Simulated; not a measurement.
Reaction (cleavage of the B–B bond): `CBBO` + CH₃OH → `COBO` + `BC`

Isolated molecules relaxed with PBE0-D4/def2-TZVP; ΔE leaves out vibrations. CCSD(T)/CBS adds triple-zeta CCSD(T) − MP2 to the extrapolated MP2 energy (def2 sets, frozen cores). This one scheme is used for every species. Functionals use def2-TZVPP. Each species was taken in one conformer, which may not be the lowest.

`CBBO`:

Cartesian coordinates in Å:
```
C -0.109 -1.405 -0.487
B 0.536 -0.223 0.301
B -0.270 1.185 0.744
O -0.394 2.344 0.045
H 0.229 -2.391 -0.157
H -1.197 -1.397 -0.570
H 0.290 -1.299 -1.510
H 1.690 -0.358 0.623
H -0.821 1.206 1.820
H 0.046 2.337 -0.809
```

CH₃OH:

```xyz
6

C     0.014    0.291   -0.206
O     0.397   -0.585    0.830
H     0.697    1.140   -0.175
H    -1.007    0.670   -0.076
H     0.092   -0.174   -1.197
H    -0.193   -1.341    0.823
```

`COBO`:

```xyz
9

C     0.145    0.710   -1.146
O     0.529   -0.090   -0.051
B    -0.364   -0.492    0.887
O     0.054   -1.259    1.924
H    -0.927    0.926   -1.130
H     0.389    0.189   -2.075
H     0.699    1.651   -1.118
H    -1.522   -0.189    0.827
H     0.997   -1.446    1.880
```

`BC`:

```xyz
7

B    -0.189   -0.852   -0.104
C     0.081    0.655    0.127
H     0.320   -1.683    0.595
H    -0.857   -1.224   -1.027
H     0.344    0.929    1.150
H     0.986    0.847   -0.477
H    -0.684    1.329   -0.264
```

Problem. Is it downhill or uphill in electronic energy at CCSD(T)/CBS, and by how much? (Best estimate.)

Solution. Computed: Downhill: ΔE = -170.0 kJ/mol.

Problem. What do these levels give: BLYP-D4, B97M-V, CAM-B3LYP-D4, ωB97X-V, B2PLYP, PBE0, r2SCAN0, MP2/def2-TZVPP, SCS-MP2/def2-TZVPP, CCSD/def2-TZVPP, MP2/def2-QZVPP, CCSD/CBS(def2)? (An estimate is asked.)

Solution. The calculation gave: BLYP-D4 -167.8, B97M-V -169.4, CAM-B3LYP-D4 -177.1, ωB97X-V -169.3, B2PLYP -175.7, PBE0 -163.3, r2SCAN0 -173.5, MP2/def2-TZVPP -178.3, SCS-MP2/def2-TZVPP -177.9, CCSD/def2-TZVPP -173.1, MP2/def2-QZVPP -176.9, CCSD/CBS(def2) -170.5 kJ/mol.

Largest T1 diagnostic among the species: 0.013.

From BLYP to BHLYP (50 % exact exchange), in def2-TZVPP and without D4, ΔE moves by −12.0 kJ/mol. At CCSD(T), def2-SVP lies −18.8 kJ/mol from the extrapolated value and def2-TZVPP −2.6 kJ/mol. Leaving LDA and LC-ωPBE aside and taking each functional with its dispersion term where it has one, the values, not all of them listed here, spread over 22.9 kJ/mol, from BHLYP-D4 to revPBE-D4. LDA lies −11.0 kJ/mol from PBE without D4.

Wall-clock times of runs on species here (6 to 10 atoms): revPBE-D4/def2-TZVPP single point (4 runs), 1.1 to 1.9 s each; BHLYP-D4/def2-TZVPP single point (4 runs), 1.3 to 2.3 s each; CAM-B3LYP-D4/def2-TZVPP single point (4 runs), 1.4 to 2.5 s each; wB97X-V/def2-TZVPP single point (4 runs), 3.7 to 7 s each; MP2/def2-QZVPP single point (2 runs), 13 to 20 s each; PBE0-D4/def2-TZVP vibrational analysis (4 runs), 29 to 98 s each. They ran on 2 threads of Arm Neoverse V2 (where recorded). Some hosts were shared, and the program was a development build.
